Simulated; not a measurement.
System: C₅H₉O, charge 0, multiplicity 2. It need not be the lowest isomer of its formula. SMILES: [CH2]CCCC=O
Coordinates optimised at B3LYP-D3(BJ)/def2-TZVP:
```
C
H 1 1.0920
H 1 1.0926 2 105.90
C 1 1.5207 2 109.38 3 117.64
H 4 1.0982 1 111.46 2 63.54
H 4 1.0983 5 104.58 1 -120.54
C 4 1.5038 5 106.90 6 -113.10
O 7 1.2036 4 125.04 5 -124.76
H 7 1.1116 8 120.30 4 179.94
C 1 1.5292 2 109.75 3 -118.30
H 10 1.0975 1 109.86 2 -64.70
H 10 1.1035 11 104.54 1 116.50
C 10 1.4839 11 109.85 12 117.83
H 13 1.0812 10 120.92 11 -40.79
H 13 1.0818 14 117.97 10 173.41
```
Charge 0, spin multiplicity 2.

Quantity: atomisation energy (electronic, to ground-state atoms), in kcal/mol. Correlated levels leave the core frozen unless marked. UHF or UKS for open shells. No spin-orbit coupling. No relativistic terms. The coupled-cluster limit lacks core correlation, which all-electron functionals hold. Basis-set limits of correlation are two-point, X^-3; Hartree-Fock from the larger set. [CCSD(T)-MP2]/basis is that difference in the basis named.

```
level                                                     program  atomisation energy (kcal/mol)
-------------------------------------------------  --------------  -----------------------------
BLYP-D3(BJ)/def2-TZVPD                            unnamed + dftd3                         1450.2
BLYP-D4/def2-TZVPD                                unnamed + dftd4                         1450.0
B3LYP-D3(BJ)/def2-TZVPD                           unnamed + dftd3                         1454.2
B3LYP/def2-TZVPD                                          unnamed                         1442.5
PBE0/6-31G*                                               unnamed                         1463.3
PBE0/def2-TZVPD                                           unnamed                         1459.1
BHLYP-D4/def2-TZVPD                               unnamed + dftd4                            ___
r2SCAN0-D4/def2-TZVPD                             unnamed + dftd4                            ___
LC-wPBE-D3(BJ)/def2-TZVPD                         unnamed + dftd3                         1460.7
LC-wPBE-D4/def2-TZVPD                             unnamed + dftd4                         1461.4
PBE-QIDH/def2-TZVPD                                       unnamed                            ___
RPA@PBE/cc-pVTZ                                           unnamed                            ___
CCSD/cc-pVTZ                                              unnamed                         1396.4
RI-MP2/CBS(cc-pVTZ,cc-pVQZ)+[CCSD(T)-MP2]/cc-pVTZ         unnamed                         1450.2
```

### Question
What belongs in the gaps?

### Answer

- BHLYP-D4/def2-TZVPD, atomisation energy (kcal/mol): 1411.5
- r2SCAN0-D4/def2-TZVPD, atomisation energy (kcal/mol): 1439.6
- PBE-QIDH/def2-TZVPD, atomisation energy (kcal/mol): 1445.2
- RPA@PBE/cc-pVTZ, atomisation energy (kcal/mol): 1354.6
